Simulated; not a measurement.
A nudged elastic band was laid between two geometries of H₄O₂SZn (8 atoms, charge 0, multiplicity 1).

Level of theory: RKS BLYP-D4/def2-mTZVP.

```yaml
movable_images: 5
climbing_image: yes
spring: 5.0 eV/Å²
optimiser: quadratic models (default)
start_path: through a guess of the saddle point
force_threshold: 0.03 eV/Å
iteration_limit: 60
end_points: relaxed
```

Initial state:

```xyz
8
Properties=species:S:1:pos:R:3
Zn 0.514 0.106 -0.654
S 2.671 0.208 -0.221
O -1.189 0.174 -1.370
H -0.911 0.445 1.819
O -0.789 -0.295 1.192
H 2.527 -0.400 0.995
H -1.275 -0.002 -2.324
H -1.549 -0.237 0.562
```

Final state:

```xyz
8
Properties=species:S:1:pos:R:3
Zn -0.825 -0.085 -0.465
S 1.764 0.680 0.455
O -0.919 -0.170 -2.276
H 1.011 0.467 1.576
O -1.123 -0.161 1.339
H 2.267 -0.588 0.465
H -0.134 0.253 -2.675
H -2.040 -0.395 1.579
```

**Question.** Which bonds break or form, and what moves?

**Answer.** Bonds broken: H4–O5. Bonds formed: S2–H4. H4O2SZn becomes H2O2Zn + H2S.

**Question.** Give the energies along the band, and the barrier.

**Answer.** The forces met the threshold. The highest image is number 4 of 0 to 6, 0.98 eV above the first end and 0.19 eV above the last; the last end lies 0.80 eV above the first. A vibrational analysis at the climbing image gives one clearly imaginary mode, 651i cm⁻¹: a first-order saddle point. The orbitals stay closed-shell, which can raise the energy where a bond breaks towards radicals; this wasn't checked here.

```csv
image,path coordinate (Å),energy (eV),H4–O5 (Å),S2–H4 (Å)
0,0.00,0.00,0.98,4.13
1,0.85,0.05,0.98,3.54
2,1.69,0.10,0.98,2.92
3,2.54,0.21,1.00,2.31
4,3.38,0.98,1.44,1.54
5,3.98,0.84,1.92,1.38
6,4.57,0.80,2.24,1.37
```

**Question.** What is the geometry of the highest image?

**Answer.** 
```xyz
8
Properties=species:S:1:pos:R:3:forces:R:3
Zn -0.520 -0.066 -0.543 -0.01 -0.01 0.01
S 1.695 0.668 0.556 0.02 0.01 0.01
O -1.136 -0.151 -2.254 0.01 0.00 0.00
H 0.502 0.225 1.424 -0.01 0.01 0.01
O -0.805 -0.376 1.345 0.01 -0.01 -0.01
H 2.259 -0.575 0.567 0.00 -0.01 -0.01
H -0.456 0.174 -2.876 -0.01 0.00 0.00
H -1.540 0.100 1.780 0.00 0.01 0.00
```

**Question.** What are the harmonic wavenumbers there?

**Answer.** 651i, 113, 116, 180, 240, 298, 403, 429, 489, 553, 637, 763, 847, 1229, 1331, 2547, 3647, 3659 cm⁻¹.

Time of the run: 2.1 min on 2 threads of Arm Neoverse V1 (shared host), peak memory 0.16 GiB.
